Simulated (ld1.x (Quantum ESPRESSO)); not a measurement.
How hard is this astatine (At) TM semilocal potential?

```json
{
  "Element": "At (Z = 85)",
  "Generator": "ld1.x (Quantum ESPRESSO) 7.5",
  "Type": "norm-conserving Troullier–Martins (semilocal form)",
  "Functional": "PBE",
  "Relativity": "scalar-relativistic",
  "Frozen core": "[Xe] 4f14",
  "Valence charge": "17",
  "Reference configuration": "5d10 6s2 6p5",
  "Partial waves": "6p (bound): rc 2.00 bohr; 5d (bound): rc 1.50 bohr; 5f channel at 0.4 Ry: rc 1.55 bohr; 6s (bound): rc 1.80 bohr",
  "Local potential": "the s channel",
  "Core correction": "Bessel-smoothed model core inside 1.45 bohr"
}
```

The pseudo-atom Hamiltonian at the reference potential is diagonalised in spherical Bessel functions j_l(qr) that vanish at 20 bohr, with q² up to the cutoff. All-electron valence levels (Ry): 6p -0.4900, 5d -2.9123, 6s -1.4240.

How do the lowest levels (Ry) of each channel move with the cutoff, and are there ghosts?

```csv
cutoff (Ry),p #1,d #1,f #1,s #1,s #2,Σ f·Δε (mRy)
8,-0.4705,-0.4432,0.1138,-1.3327,-0.0448,24971.1
18,-0.4881,-1.8084,0.1138,-1.4058,-0.0513,11085.5
35,-0.4898,-2.7519,0.1138,-1.4227,-0.0525,1607.9
55,-0.4900,-2.9080,0.1138,-1.4236,-0.0525,44.3
90,-0.4900,-2.9121,0.1138,-1.4240,-0.0526,1.8
140,-0.4900,-2.9123,0.1138,-1.4240,-0.0526,0.0
400,-0.4900,-2.9123,0.1138,-1.4240,-0.0526,0.0
```

Result: no extra level below or beside the all-electron valence levels (p, d, f, s tested); the semilocal form is local in each channel, so this says nothing of the separable form that plane-wave codes build from it; 10 mRy is reached at 70 Ry and 1 mRy at 110 Ry.

Cost: the calculation behind this took 1.8 s (wall time) on one thread (processor not recorded).
